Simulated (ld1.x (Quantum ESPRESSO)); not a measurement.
# Pseudopotential generation for Au (Z = 79): ultrasoft, PBE, scalar-relativistic.

- Element: gold
- Generator: ld1.x (Quantum ESPRESSO) 7.5
- Type: ultrasoft
- Functional: PBE
- Relativity: scalar-relativistic
- Frozen core: [Kr] 4d10 4f14
- Valence charge: 19
- Reference configuration: 5s2 5p6 5d10 6s0.5 6p0 (charge +0.5)
- Partial waves: 5s (bound): rcut 1.60, rcutus 1.90 bohr; 6s (bound): rcut 1.60, rcutus 1.90 bohr; 5p (bound): rcut 1.40, rcutus 1.75 bohr; 6p (bound, empty): rcut 1.40, rcutus 1.75 bohr; 5d (bound): rcut 2.05, rcutus 2.55 bohr; 5d channel at 1.05 Ry: rcut 2.05, rcutus 2.55 bohr
- Local potential: all-electron potential smoothed inside 1.75 bohr (lloc = -1)
- Core correction: Bessel-smoothed model core, default radius (core density twice the valence density)
- Augmentation charge: PSQ, inside the norm-conserving radii

All-electron outer shells of the reference configuration (PBE, scalar-relativistic, ld1.x):

```json
{"shell": "4d", "level (eV)": "-329.97", "outermost node (bohr)": "0.20", "outermost maximum (bohr)": "0.41"}
{"shell": "5s", "level (eV)": "-112.47", "outermost node (bohr)": "0.48", "outermost maximum (bohr)": "0.84"}
{"shell": "4f", "level (eV)": "-85.19", "outermost node (bohr)": "–", "outermost maximum (bohr)": "0.37"}
{"shell": "5p", "level (eV)": "-63.91", "outermost node (bohr)": "0.52", "outermost maximum (bohr)": "0.96"}
{"shell": "5d", "level (eV)": "-10.96", "outermost node (bohr)": "0.56", "outermost maximum (bohr)": "1.21"}
{"shell": "6s", "level (eV)": "-9.38", "outermost node (bohr)": "1.11", "outermost maximum (bohr)": "2.27"}
{"shell": "6p", "level (eV)": "-3.57", "outermost node (bohr)": "1.32", "outermost maximum (bohr)": "3.26"}
```

Calculated quality:

```json
{"Configuration tests": "test run stopped at test 1 of 7 (negative rho)", "Lowest eigenvalue of the overlap operator": "-962.27 (p channel); it is negative, so in a basis up to 400 Ry S is not positive definite and the file is unfit for use", "Density cutoff estimated by the generator": "219 Ry"}
```

The ghost test of this file was not conclusive. Its overlap operator is not positive definite in a basis up to 400 Ry (lowest eigenvalue p -962.27), so the file is unfit for use: the generalised eigenproblem breaks down once the basis is large enough, and its test numbers describe a broken file.

Generation and tests took about 2.1 s on one core of a shared server CPU.
